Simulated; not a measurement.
Br4+, 31 electrons, occupied as [Ar] 3d10 4s2 4p1. All-electron calculation, Dirac Kohn-Sham, exchange-only PBE, spin-unpolarised, spherical densities, finite nucleus; open shells fill j = l - 1/2 first; Fermi nuclear charge, rms radius 4.1629 fm. Program: a radial shooting solver on a logarithmic mesh with Libxc functionals.

Normalised radial functions P(r) = r R(r) (large component), r in bohr:

r,3p1/2,4p3/2
0.003154,0.0074,0.0017
0.004107,0.0114,0.0027
0.005348,0.0176,0.0045
0.006963,0.0274,0.0075
0.008995,0.0421,0.0119
0.01171,0.0653,0.0192
0.01525,0.1005,0.0305
0.01986,0.1526,0.0475
0.02565,0.2245,0.0713
0.0334,0.3248,0.1049
0.04349,0.4516,0.1480
0.05664,0.5940,0.1970
0.07316,0.7199,0.2411
0.09526,0.7852,0.2647
0.124,0.7126,0.2404
0.1615,0.4334,0.1431
0.2086,-0.0469,-0.0251
0.2717,-0.6661,-0.2368
0.3538,-1.2084,-0.4000
0.4606,-1.4516,-0.4082
0.5998,-1.3105,-0.2037
0.7748,-0.9228,0.1570
1.009,-0.4883,0.5616
1.314,-0.1872,0.8272
1.711,-0.0483,0.8348
2.21,-0.0080,0.6182
2.877,-0.0007,0.3235
3.747,0.0000,0.1106
4.879,0.0000,0.0219

3p1/2: eigenvalue -230.32 eV, 1 radial node at r = 0.204 bohr, <r> = 0.556 bohr, 90 % of the charge inside 0.850 bohr. 4p3/2 (empty): eigenvalue -50.960 eV, 2 radial nodes at r = 0.202, 0.699 bohr, <r> = 1.71 bohr, 90 % of the charge inside 2.52 bohr.

Time and hardware: the calculation behind this took 0.09 s of wall time on one thread of Arm Neoverse V2. The host was shared, so the time is rough.
